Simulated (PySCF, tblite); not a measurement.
Isomers of C5H11ClOSi. Computed values, GFN2-xTB/tblite, gas phase, harmonic and unscaled. This tight-binding method is rough: wavenumbers can miss measured ones by several per cent, in bad cases by 10 to 20. Modes of hydrogen on silicon can be 10 to 20 % off. One conformer each.

Electronic energies: PBE0/pcSseg-1 single points on the GFN2-xTB geometries (PySCF, gas phase).

| SMILES | electronic energy, lowest = 0 (kJ/mol) |
| --- | --- |
| C=C[Si@@H](Cl)[C@H](C)OC | 135.3 |
| C[Si](C)(C)CC(=O)Cl | 11.7 |
| CO[Si@@H](Cl)CC1CC1 | 0.0 |
| CO[C@@H]1[C@@H]([SiH3])[C@@H]1CCl | 289.1 |
| CC/C=C/CO[SiH2]Cl | 32.2 |
| ClCCO[SiH]1CCC1 | 121.4 |

Question: How do GFN2-xTB zero-point energies change the relative energies?

Answer: 
```tsv
SMILES	ZPE (kJ/mol)	of it from modes above 1550 cm⁻¹	electronic (kJ/mol)	with ZPE, lowest = 0 (kJ/mol)	lowest mode (cm⁻¹)	rings
CO[Si@@H](Cl)CC1CC1	394.6	194.8	0.0	0.0	28	1
C[Si](C)(C)CC(=O)Cl	388.1	211.1	11.7	5.3	25	0
CC/C=C/CO[SiH2]Cl	386.9	198.9	32.2	24.6	19i	0
ClCCO[SiH]1CCC1	396.7	192.2	121.4	123.5	54	1
C=C[Si@@H](Cl)[C@H](C)OC	386.4	202.5	135.3	127.1	29	0
CO[C@@H]1[C@@H]([SiH3])[C@@H]1CCl	377.1	183.5	289.1	271.6	47	1
```

The zero-point energies span 19.6 kJ/mol, from `CO[C@@H]1[C@@H]([SiH3])[C@@H]1CCl` to `ClCCO[SiH]1CCC1`. Slightly imaginary modes are left out of the zero-point energy: `CC/C=C/CO[SiH2]Cl` 19.3i cm⁻¹. The order is unchanged.

Question: And how do the electronic energies of GFN2-xTB itself compare?

Answer: `CO[Si@@H](Cl)CC1CC1` 30.0; `C[Si](C)(C)CC(=O)Cl` 226.4; `CC/C=C/CO[SiH2]Cl` 0.0; `ClCCO[SiH]1CCC1` 147.8; `C=C[Si@@H](Cl)[C@H](C)OC` 229.0; `CO[C@@H]1[C@@H]([SiH3])[C@@H]1CCl` 272.0 kJ/mol, lowest = 0. Against the energies above, taken from the same isomer `CO[Si@@H](Cl)CC1CC1`, the largest difference is 184.7 kJ/mol.

Question: What do entropy and thermal enthalpy add at 298.15 K and 1 bar (rigid rotor, harmonic oscillator, one conformer each)?

Answer: 
| SMILES | point group | symmetry number | S (J/(mol K)) | H − H(0) (kJ/mol) | ZPE + H − H(0) − TS (kJ/mol) |
| --- | --- | --- | --- | --- | --- |
| CO[Si@@H](Cl)CC1CC1 | C1 | 1 | 447.1 | 31.34 | 292.6 |
| C[Si](C)(C)CC(=O)Cl | C1 | 1 | 470.8 | 35.32 | 283.1 |
| ClCCO[SiH]1CCC1 | C1 | 1 | 418.0 | 28.62 | 300.7 |
| C=C[Si@@H](Cl)[C@H](C)OC | C1 | 1 | 462.1 | 33.69 | 282.3 |
| CO[C@@H]1[C@@H]([SiH3])[C@@H]1CCl | C1 | 1 | 439.4 | 31.17 | 277.3 |

Not tabulated: `CC/C=C/CO[SiH2]Cl` (lowest mode only 19i cm⁻¹).

Wall-clock times with 19 atoms in the input, where recorded: PBE0/pcSseg-1 NMR shielding in PySCF (6 runs), 31 s to 2 min each. They ran on one thread of various Arm Neoverse and Intel Xeon processors (where recorded). Some hosts were shared, so the times are rough.
